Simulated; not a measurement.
The gradient vanishes at this geometry of CH5NSi2.

```xyz
9

Si     1.6623     0.2300     0.2861
N     -0.8636    -1.1463     0.5843
Si    -1.8693    -0.0789    -0.4499
C     -0.1601    -0.1955     0.0961
H      1.9486     0.4727     1.7222
H      2.4728    -0.9084    -0.2144
H      1.9529     1.4491    -0.5048
H     -2.8405     0.7968     0.2323
H     -2.3032    -0.6194    -1.7518
```
Charge 0, spin multiplicity 1.

Problem. A frequency calculation with PBE0-D3(BJ)/def2-TZVP, restricted as run follows. What does it show?

Solution. First-order saddle, 95i cm⁻¹. Vibrational wavenumbers (cm⁻¹): 95i, 185, 231, 421, 540, 563, 622, 651, 671, 727, 899, 931 (the lowest ones). The lowest imaginary mode moves mainly H5, H6, H7. Stepping along it and relaxing lowers the energy by 0.037 eV: the bonds are kept (that point against this one: another conformation, H–Si–C–Si torsions 59/83/84/180° against 0/83/120°), and the point group is then Cs (minimum). The finite-difference Hessian keeps the D3 coordination weights fixed. Another start of this set ends 2.46 eV lower than the final point (bonds 3 C–H, 1 C–Si, 2 H–Si, 2 N–Si; Cs).
